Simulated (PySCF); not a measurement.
AlF4 (SMILES [F][Al-]([F])([F])[F]), charge -1, singlet, geometry from GFN2-xTB (such geometries of metal compounds can be far from the true shape).

PySCF was given this input:
```python
from pyscf import gto, scf

mol = gto.M(
    atom='''
Al   -0.000000    0.000000   -0.000000
F     1.586799   -0.299633   -0.476104
F     0.000013    0.796178    1.483404
F    -0.759757    0.962559   -1.153531
F    -0.827055   -1.459103    0.146232
''',
    basis='def2-svpd',
    charge=-1,
    spin=0,
    verbose=4,
)

mf = scf.RHF(mol)
mf = mf.density_fit(auxbasis='def2-universal-jkfit')
mf.kernel()
```

What does this run give for the HOMO energy, Mulliken (on the basis functions themselves) charges in atom order, HOMO-LUMO gap, nuclear repulsion energy, total energy, number of basis functions?


- HOMO energy: -11.03 eV
- Mulliken (on the basis functions themselves) charges in atom order: Al1 2.16, F2 -0.79, F3 -0.79, F4 -0.79, F5 -0.79
- HOMO-LUMO gap: 16.01 eV
- nuclear repulsion energy: 240.6473 Eh
- total energy: -639.698287 Ha
- number of basis functions: 116
